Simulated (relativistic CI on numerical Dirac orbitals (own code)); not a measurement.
One change at a time: Sg21+

Base calculation: Dirac-Coulomb-Breit CI, KLI orbitals optimised for each configuration, a model potential for QED, unscaled Slater integrals.

CI space (outside the closed core [Xe] 4f14 5d10): 5f5.6s2, 5f7, 5f6.6s, 5f5.6s.6p, 5f4.6s2.6p, 5f4.6s2.5g, 5f4.6s2.7s, 5f4.6s2.8s. Double excitations out of closed p, d and f shells are left out; levels of such configurations are missing from the list, as are those of other unlisted configurations, and high levels can miss mixing partners.

Variants: (1) valence Slater integrals scaled by 0.9; (2) QED terms removed; (3) only the first 3 configurations. Shifts of the energy above 5f5.6s2 4G°_5/2, in cm⁻¹, for the lowest level and the first level of each name with at least 55 % of one term (blank where a level changes its place among those of its configuration and J or its character, or is not in the variant):

| Level | Base | Δ(1) | Δ(2) | Δ(3) |
| --- | --- | --- | --- | --- |
| 5f5.6s2 4G°_5/2 | 0.0 | 0.0 | 0.0 | 0.0 |
| 5f5.6s2 6H°_7/2 | 24681.6 | +1204.0 | -130.6 | -490.1 |
| 5f5.6s2 6F°_1/2 | 36943.0 | +301.6 | -145.0 | -156.0 |
| 5f5.6s2 6H°_9/2 | 39541.6 | +720.9 | -171.6 | -458.2 |
| 5f5.6s2 2P°_1/2 | 76317.5 | -1129.7 | -232.3 | +118.5 |
| 5f5.6s2 4M°_17/2 | 79447.8 | -943.4 | -251.9 | -632.1 |
| 5f5.6s2 4P°_1/2 | 117138.2 | -3009.1 | -336.5 | +1812.7 |

At this charge transitions that keep the count of f electrons are usually good to a few per cent. Terms inside the open d or f shell come out 10 to 20 % too wide with unscaled integrals. Levels that differ in their count of f electrons can be misplaced by several ten thousand cm⁻¹, since the correlation energy of f electrons is missing or only estimated; rates across such gaps can be off by orders of magnitude.

Ionisation energy from one configuration of each of the two ions, the ground ones as tabulated or assumed: base 484.835 eV.

LS names give the leading component of a level, which can be under half, so a name can repeat, a term be missing and a line seem to break the LS rules.

Cost: 4 timed runs behind this took 0.58 to 4.3 s of wall time each, on one thread of AMD EPYC 9R45 (Zen 5). The hosts were shared, so the times are rough.
